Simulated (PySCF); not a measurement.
C2H7AlClN. Atoms are numbered in the order given.

```xyz
12

Al     0.3018     0.3688     0.2764
Cl    -1.7688     0.0224     0.6433
C      1.1106    -0.2428    -1.4044
C      0.6137    -1.6093    -1.9077
H      2.2174    -0.2389    -1.2889
H      0.8969     0.5426    -2.1656
H     -0.4903    -1.6288    -2.0166
H      0.8792    -2.4285    -1.2072
H      1.0470    -1.8743    -2.8956
N      1.1857     1.2223     1.5631
H      0.7667     1.5604     2.4324
H      2.1826     1.4480     1.5429
```

The structure is a stationary point at PBE-D3(BJ)/def2-SVP. The structure was generated by enumeration; whether it is a known compound was not checked. Other conformers were not sampled.

The numbers are results of ωB97X/def2-TZVP (PySCF), not measurements.

ESP charges are fitted to the potential on shells at 1.4 to 2.0 van der Waals radii. Atomic charges (e):

```json
[
 {"atom": "Al1", "Mulliken": "0.65", "IAO": "1.07", "meta-Löwdin": "0.90", "ESP fit": "___", "Löwdin": "-0.21"},
 {"atom": "Cl2", "Mulliken": "-0.29", "IAO": "-0.39", "meta-Löwdin": "-0.37", "ESP fit": "___", "Löwdin": "0.25"},
 {"atom": "C3", "Mulliken": "-0.40", "IAO": "-0.62", "meta-Löwdin": "-0.49", "ESP fit": "___", "Löwdin": "-0.42"},
 {"atom": "C4", "Mulliken": "-0.36", "IAO": "-0.39", "meta-Löwdin": "-0.31", "ESP fit": "-0.31", "Löwdin": "-0.33"},
 {"atom": "H5", "Mulliken": "0.12", "IAO": "0.14", "meta-Löwdin": "0.11", "ESP fit": "___", "Löwdin": "0.15"},
 {"atom": "H6", "Mulliken": "0.12", "IAO": "0.14", "meta-Löwdin": "0.11", "ESP fit": "___", "Löwdin": "0.15"},
 {"atom": "H7", "Mulliken": "0.13", "IAO": "0.14", "meta-Löwdin": "0.11", "ESP fit": "0.06", "Löwdin": "0.12"},
 {"atom": "H8", "Mulliken": "0.11", "IAO": "0.13", "meta-Löwdin": "0.10", "ESP fit": "0.09", "Löwdin": "0.12"},
 {"atom": "H9", "Mulliken": "0.12", "IAO": "0.13", "meta-Löwdin": "0.11", "ESP fit": "0.09", "Löwdin": "0.11"},
 {"atom": "N10", "Mulliken": "-0.67", "IAO": "-0.88", "meta-Löwdin": "-0.75", "ESP fit": "-1.22", "Löwdin": "-0.28"},
 {"atom": "H11", "Mulliken": "0.24", "IAO": "0.27", "meta-Löwdin": "0.24", "ESP fit": "0.42", "Löwdin": "0.17"},
 {"atom": "H12", "Mulliken": "0.24", "IAO": "0.26", "meta-Löwdin": "0.23", "ESP fit": "0.41", "Löwdin": "0.17"}
]
```

Task: What belongs in the gaps? (The exact figures need the calculation; the answer reports its results.)

Result: 
- Al1, ESP fit: 0.87
- Cl2, ESP fit: -0.33
- C3, ESP fit: -0.18
- H5, ESP fit: 0.05
- H6, ESP fit: 0.04
